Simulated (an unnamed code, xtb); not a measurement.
Species: BeF, charge 0, multiplicity 2. SMILES: [Be][F]

Atoms: Be1, F2. Bonds: Be1-F2.

Optimised bond lengths (Å) and angles (degrees) at several levels: GFN-FF with xtb; GFN2-xTB with xtb; SVWN5/def2-TZVP with the unnamed code; PBE/def2-TZVP with the unnamed code; r2SCAN/def2-TZVP with the unnamed code; PBE0/def2-TZVP with the unnamed code; MP2/def2-TZVP with the unnamed code.

```csv
coordinate,GFN-FF,GFN2-xTB,SVWN5/def2-TZVP,PBE/def2-TZVP,r2SCAN/def2-TZVP,PBE0/def2-TZVP,MP2/def2-TZVP
Be1-F2,1.476,1.397,1.368,1.382,1.374,1.370,?
```

Task: Some entries are withheld; supply them.

Result: 
- Be1-F2, MP2/def2-TZVP: 1.381
